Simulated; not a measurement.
Reactions of H$_{3}$MgNO, SMILES `[NH2][Mg][OH]`.

Isolated molecules relaxed with PBE0-D4/def2-TZVP; ΔE leaves out vibrations. CCSD(T)/CBS is the MP2 limit (def2-TZVPP, def2-QZVPP) plus CCSD(T) − MP2 in def2-TZVPP, frozen cores. This one scheme is used for every species, atoms too. DFT in def2-TZVPP. Open shells (•) are unrestricted, without spin–orbit coupling. Spin–orbit coupling would lower the free atoms: a little for O. For Br, Mg outer-core shells are correlated without core-valence functions, so the limit isn't a true one: a few kJ/mol of doubt a bond, and 10 to 20 or more in all where bonds break to atoms. Scalar relativity is left out up to krypton. One conformer a species, not always the lowest.

```json
{"reaction": "`[NH2][Mg][OH]` + `[SiH3]N[SiH3]` → `[NH2][Mg][N]([SiH3])[SiH3]` + H₂O", "CCSD(T)/CBS(def2) (kJ/mol)": "?"}
{"reaction": "`[NH2][Mg][OH]` + `CNC` → `C[N](C)[Mg][OH]` + NH₃", "CCSD(T)/CBS(def2) (kJ/mol)": "11"}
{"reaction": "`[NH2][Mg][OH]` + NH₃ → `[NH2][Mg][NH2]` + H₂O", "CCSD(T)/CBS(def2) (kJ/mol)": "61"}
{"reaction": "`[NH2][Mg][OH]` → 3 H• + Mg (atom) + N• + O•", "CCSD(T)/CBS(def2) (kJ/mol)": "?"}
{"reaction": "`[NH2][Mg][OH]` + `O[SiH3]` → `[NH2][Mg][O][SiH3]` + H₂O", "CCSD(T)/CBS(def2) (kJ/mol)": "?"}
{"reaction": "`[NH2][Mg][OH]` + `[SiH3]N[SiH3]` → `[OH][Mg][N]([SiH3])[SiH3]` + NH₃", "CCSD(T)/CBS(def2) (kJ/mol)": "-46"}
{"reaction": "`[NH2][Mg][OH]` + H₂S → `[NH2][Mg][SH]` + H₂O", "CCSD(T)/CBS(def2) (kJ/mol)": "-18"}
{"reaction": "`[NH2][Mg][OH]` + HBr → `[NH2][Mg][Br]` + H₂O", "CCSD(T)/CBS(def2) (kJ/mol)": "-94"}
{"reaction": "`[NH2][Mg][OH]` + `O[SiH3]` → `[OH][Mg][O][SiH3]` + NH₃", "CCSD(T)/CBS(def2) (kJ/mol)": "-104"}
{"reaction": "`[NH2][Mg][OH]` + H–F → `[NH2][Mg][F]` + H₂O", "CCSD(T)/CBS(def2) (kJ/mol)": "-60"}
```

(1) Fill in the missing values. (An estimate is asked.)

Largest T1 diagnostic: 0.011, for `[OH][Mg][N]([SiH3])[SiH3]`.

## Answers

(1) The calculation gave: `[NH2][Mg][OH]` + `[SiH3]N[SiH3]` → `[NH2][Mg][N]([SiH3])[SiH3]` + H₂O: +15.0 kJ/mol; `[NH2][Mg][OH]` → 3 H• + Mg (atom) + N• + O•: +1901.4 kJ/mol; `[NH2][Mg][OH]` + `O[SiH3]` → `[NH2][Mg][O][SiH3]` + H₂O: -43.4 kJ/mol.

Wall times of runs on species here (2 to 13 atoms): PBE0-D4/def2-TZVPP single point (18 runs), 0.15 to 23 s each on 2 to 4 threads; MP2/def2-QZVPP single point (12 runs), 2.5 to 98 s each on 2 to 4 threads, plus one NVIDIA H100 GPU for one of the runs; PBE0-D4/def2-TZVP relaxation (18 runs), 0.6 s to 2.5 min each on 2 to 4 threads, plus one NVIDIA H100 GPU for one of the runs; PBE0-D4/def2-TZVP vibrational analysis (18 runs), 0.8 s to 11 min each on 2 to 4 threads, plus one NVIDIA H100 GPU for one of the runs. They ran on various AMD EPYC, Arm Neoverse and Intel Xeon processors (where recorded). Some hosts and some GPUs were shared, so the times are rough. The program was a development build.
